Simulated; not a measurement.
Relaxation of C3H9SSi (intended: SMILES C[Si](C)(C)[S]; torsions set: C1-Si2-C3-H9 = 60 deg, C1-Si2-C4-H12 = 180 deg). Method: PBE0/def2-TZVP, unrestricted as run.

Input:
```yaml
crystal:
  periodic: [false, false, false]
  atoms:
    - { symbol: C, position_ang: [-0.4873, 1.6728, -0.5119] }
    - { symbol: Si, position_ang: [0.0941, 0.1141, 0.4199] }
    - { symbol: C, position_ang: [1.6696, -0.5956, -0.3861] }
    - { symbol: C, position_ang: [-1.2876, -1.1998, 0.446] }
    - { symbol: S, position_ang: [0.5553, 0.6616, 2.4347] }
    - { symbol: H, position_ang: [-0.6724, 1.449, -1.5572] }
    - { symbol: H, position_ang: [-1.4031, 2.068, -0.0851] }
    - { symbol: H, position_ang: [0.2635, 2.4575, -0.4682] }
    - { symbol: H, position_ang: [2.4778, 0.129, -0.3693] }
    - { symbol: H, position_ang: [2.0062, -1.4833, 0.1403] }
    - { symbol: H, position_ang: [1.4914, -0.8669, -1.4216] }
    - { symbol: H, position_ang: [-0.9606, -2.0881, 0.9753] }
    - { symbol: H, position_ang: [-1.5702, -1.4951, -0.5586] }
    - { symbol: H, position_ang: [-2.1763, -0.8235, 0.9414] }
basis:
  gaussian: { orbitals: def2-TZVP }
hamiltonian:
  xc: pbe0
magnetization:
  spin_polarized: true
  initial_magnetization: 1
relax:
  f_tol: 0.004
  max_steps: 150
  escape_saddle: false
```

Output:

```
[...]
these checks for a lower state are left out or cut short: starts, cluster_reference, orbital_swaps, neighbouring_geometries, increment
integrals: 0.17 GiB planned
1475 factors; their error is unknown
mean field: 1.93 GiB planned
mean field evaluation 128: about -21962.3849 eV, gradient 1.3e-7 eV
mean field -21962.38486957 eV, -807.1027573174 hartree, gradient 1.3e-7 eV, S^2 0.755109; 0 other end points of the search recorded, 0 dependent functions left out
the calculation of the forces begins
reference -21962.38490281 eV, -807.1027585389 hartree; 29, 28 occupied and 192, 193 virtual orbitals, 1475 factors
relax step   6: F+E_penalty+E_count = -21962.38486957 eV  Δ(F+E_penalty+E_count) = +1.298e-2 eV  max|allowed force component| = 2.632e-1 eV/Å  Δτ_max = 0.1330 Å  (95 SCF iters, rejected (line search))
these checks for a lower state are left out or cut short: starts, cluster_reference, orbital_swaps, neighbouring_geometries, increment
integrals: 0.17 GiB planned
1475 factors; their error is unknown
mean field: 1.93 GiB planned
mean field -21962.39855475 eV, -807.1032602388 hartree, gradient 8.7e-6 eV, S^2 0.755076; 0 other end points of the search recorded, 0 dependent functions left out
the calculation of the forces begins
reference -21962.39858797 eV, -807.1032614595 hartree; 29, 28 occupied and 192, 193 virtual orbitals, 1475 factors
relax step   7: F+E_penalty+E_count = -21962.39855475 eV  Δ(F+E_penalty+E_count) = -7.069e-4 eV  max|allowed force component| = 5.062e-2 eV/Å  Δτ_max = 0.0181 Å  (56 SCF iters, accepted)
these checks for a lower state are left out or cut short: starts, cluster_reference, orbital_swaps, neighbouring_geometries, increment
integrals: 0.17 GiB planned
1475 factors; their error is unknown
mean field: 1.93 GiB planned
mean field -21962.39586605 eV, -807.1031614308 hartree, gradient 5.1e-6 eV, S^2 0.755100; 0 other end points of the search recorded, 0 dependent functions left out
the calculation of the forces begins
reference -21962.39589926 eV, -807.1031626512 hartree; 29, 28 occupied and 192, 193 virtual orbitals, 1475 factors
relax step   8: F+E_penalty+E_count = -21962.39586605 eV  Δ(F+E_penalty+E_count) = +2.689e-3 eV  max|allowed force component| = 8.483e-2 eV/Å  Δτ_max = 0.0916 Å  (60 SCF iters, rejected (line search))
these checks for a lower state are left out or cut short: starts, cluster_reference, orbital_swaps, neighbouring_geometries, increment
integrals: 0.17 GiB planned
1475 factors; their error is unknown
mean field: 1.93 GiB planned
mean field evaluation 160: about -21962.3992 eV, gradient 6.9e-3 eV
mean field -21962.39919685 eV, -807.1032838355 hartree, gradient 6.3e-6 eV, S^2 0.755085; 0 other end points of the search recorded, 0 dependent functions left out
the calculation of the forces begins
reference -21962.39923005 eV, -807.1032850553 hartree; 29, 28 occupied and 192, 193 virtual orbitals, 1475 factors
relax step   9: F+E_penalty+E_count = -21962.39919685 eV  Δ(F+E_penalty+E_count) = -6.421e-4 eV  max|allowed force component| = 3.349e-2 eV/Å  Δτ_max = 0.0458 Å  (57 SCF iters, accepted)
these checks for a lower state are left out or cut short: starts, cluster_reference, orbital_swaps, neighbouring_geometries, increment
integrals: 0.17 GiB planned
1475 factors; their error is unknown
mean field: 1.93 GiB planned
mean field -21962.39956636 eV, -807.1032974148 hartree, gradient 2.3e-6 eV, S^2 0.755081; 0 other end points of the search recorded, 0 dependent functions left out
the calculation of the forces begins
reference -21962.39959957 eV, -807.1032986351 hartree; 29, 28 occupied and 192, 193 virtual orbitals, 1475 factors
relax step  10: F+E_penalty+E_count = -21962.39956636 eV  Δ(F+E_penalty+E_count) = -3.695e-4 eV  max|allowed force component| = 1.167e-2 eV/Å  Δτ_max = 0.0139 Å  (59 SCF iters, accepted)
these checks for a lower state are left out or cut short: starts, cluster_reference, orbital_swaps, neighbouring_geometries, increment
integrals: 0.17 GiB planned
1475 factors; their error is unknown
mean field: 1.93 GiB planned
mean field evaluation 192: about -21962.3996 eV, gradient 1.1e-5 eV
mean field -21962.39963025 eV, -807.1032997625 hartree, gradient 1.4e-7 eV, S^2 0.755081; 0 other end points of the search recorded, 0 dependent functions left out
the calculation of the forces begins
reference -21962.39966346 eV, -807.1033009829 hartree; 29, 28 occupied and 192, 193 virtual orbitals, 1475 factors
relax step  11: F+E_penalty+E_count = -21962.39963025 eV  Δ(F+E_penalty+E_count) = -6.389e-5 eV  max|allowed force component| = 1.369e-2 eV/Å  Δτ_max = 0.0054 Å  (87 SCF iters, accepted)
these checks for a lower state are left out or cut short: starts, cluster_reference, orbital_swaps, neighbouring_geometries, increment
integrals: 0.17 GiB planned
1475 factors; their error is unknown
mean field: 1.93 GiB planned
mean field -21962.39969034 eV, -807.1033019707 hartree, gradient 3.6e-6 eV, S^2 0.755081; 0 other end points of the search recorded, 0 dependent functions left out
the calculation of the forces begins
reference -21962.39972355 eV, -807.1033031911 hartree; 29, 28 occupied and 192, 193 virtual orbitals, 1475 factors
relax step  12: F+E_penalty+E_count = -21962.39969034 eV  Δ(F+E_penalty+E_count) = -6.009e-5 eV  max|allowed force component| = 2.654e-3 eV/Å  Δτ_max = 0.0088 Å  (49 SCF iters, accepted)
these checks for a lower state are left out or cut short: starts, cluster_reference, orbital_swaps, neighbouring_geometries, increment
integrals: 0.17 GiB planned
1475 factors; their error is unknown
mean field: 1.93 GiB planned
mean field -21962.39972032 eV, -807.1033030725 hartree, gradient 1.2e-7 eV, S^2 0.755081; 0 other end points of the search recorded, 0 dependent functions left out
the calculation of the forces begins
reference -21962.39975353 eV, -807.1033042928 hartree; 29, 28 occupied and 192, 193 virtual orbitals, 1475 factors
relax step  13: F+E_penalty+E_count = -21962.39972032 eV  Δ(F+E_penalty+E_count) = -2.998e-5 eV  max|allowed force component| = 3.173e-3 eV/Å  Δτ_max = 0.0100 Å  (93 SCF iters, accepted)
these checks for a lower state are left out or cut short: starts, cluster_reference, orbital_swaps, neighbouring_geometries, increment
integrals: 0.17 GiB planned
1475 factors; their error is unknown
mean field: 1.93 GiB planned
mean field evaluation 224: about -21962.3997 eV, gradient 3.4e-5 eV
mean field -21962.39972313 eV, -807.1033031757 hartree, gradient 8.5e-6 eV, S^2 0.755081; 0 other end points of the search recorded, 0 dependent functions left out
the calculation of the forces begins
reference -21962.39975633 eV, -807.1033043960 hartree; 29, 28 occupied and 192, 193 virtual orbitals, 1475 factors
relax step  14: F+E_penalty+E_count = -21962.39972313 eV  Δ(F+E_penalty+E_count) = -2.809e-6 eV  max|allowed force component| = 2.236e-3 eV/Å  Δτ_max = 0.0023 Å  (44 SCF iters, accepted)
integrals: 0.17 GiB planned
1475 factors; their error is unknown
mean field: 1.93 GiB planned
mean field evaluation 256: about -21962.3997 eV, gradient 1.2e-4 eV
mean field -21962.39972313 eV, -807.1033031757 hartree, gradient 8.5e-6 eV, S^2 0.755081; 3 other end points of the search recorded, 0 dependent functions left out
the calculation of the forces begins
reference -21962.39975633 eV, -807.1033043960 hartree; 29, 28 occupied and 192, 193 virtual orbitals, 1475 factors
Total energy: -21962.39975633 eV, -807.1033043960 hartree
Atom 0 at    -0.470797     1.655410    -0.467001 Å, force    -0.000260    -0.000005     0.001189 eV/Å
Atom 1 at     0.094679     0.096119     0.412120 Å, force     0.000415    -0.000481    -0.002236 eV/Å
Atom 2 at     1.638237    -0.596177    -0.387228 Å, force     0.000370     0.000344     0.000292 eV/Å
Atom 3 at    -1.260753    -1.193698     0.418445 Å, force    -0.000183     0.000905     0.000852 eV/Å
Atom 4 at     0.515658     0.749079     2.410278 Å, force    -0.000461     0.000076    -0.000567 eV/Å
Atom 5 at    -0.709345     1.409436    -1.506617 Å, force     0.000293    -0.000333     0.000536 eV/Å
Atom 6 at    -1.365326     2.074094    -0.002087 Å, force    -0.000127     0.000408    -0.000198 eV/Å
Atom 7 at     0.309386     2.418922    -0.467908 Å, force    -0.000202    -0.000165     0.000016 eV/Å
Atom 8 at     2.434095     0.151210    -0.409085 Å, force    -0.000175    -0.000342     0.000058 eV/Å
Atom 9 at     2.008316    -1.466438     0.160089 Å, force     0.000312    -0.000166    -0.000037 eV/Å
Atom 10 at     1.429750    -0.909860    -1.414705 Å, force    -0.000214    -0.000040     0.000263 eV/Å
Atom 11 at    -0.960033    -2.077749     0.985809 Å, force    -0.000018    -0.000026    -0.000058 eV/Å
Atom 12 at    -1.490750    -1.512725    -0.602768 Å, force     0.000250     0.000099    -0.000145 eV/Å
Atom 13 at    -2.172717    -0.797923     0.870258 Å, force     0.000000    -0.000275     0.000036 eV/Å
Dipole moment:    -0.087886    -0.116791    -0.402556 e Å
```

Vibrations at the relaxed geometry, end of the output:

```
Atom 6 at    -1.365326     2.074094    -0.002087 Å, force    -0.000050     0.000464    -0.000213 eV/Å
Atom 7 at     0.309386     2.418922    -0.467908 Å, force    -0.000264    -0.000140     0.000058 eV/Å
Atom 8 at     2.434095     0.151210    -0.409085 Å, force    -0.000141    -0.000342     0.000080 eV/Å
Atom 9 at     2.008316    -1.466438     0.160089 Å, force     0.000333    -0.000163    -0.000064 eV/Å
Atom 10 at     1.429750    -0.909860    -1.414705 Å, force    -0.000227    -0.000079     0.000292 eV/Å
Atom 11 at    -0.960033    -2.077749     0.985809 Å, force     0.000035    -0.000010    -0.000094 eV/Å
Atom 12 at    -1.490750    -1.512725    -0.602768 Å, force     0.000285     0.000145    -0.000130 eV/Å
Atom 13 at    -2.172717    -0.797924     0.870258 Å, force     0.000011    -0.000220     0.000028 eV/Å
Dipole moment:    -0.087889    -0.116787    -0.402563 e Å
Vibrations: 125.32 141.57 156.40 161.27 168.85 215.51 217.96 218.16 461.84 626.79 669.87 683.67 693.77 721.05 741.81 857.79 858.00 865.90 1260.35 1266.14 1277.33 1432.95 1437.76 1444.63 1444.76 1449.37 1462.42 3044.35 3046.15 3046.86 3125.72 3127.55 3129.62 3141.13 3141.49 3148.57 cm⁻¹, zero-point energy 3.038397 eV
```

Outcome: the intended bonds are there; minimum. <S²> = 0.76. Bonds are judged by distance (1.2 times the sum of covalent radii, 1.32 for bridging hydrogen, 1.5 where pieces are held stiffly; atoms across a flat four-ring of two O, N, S or halogen bridges, and doubly bridged s-block atoms, are not joined).
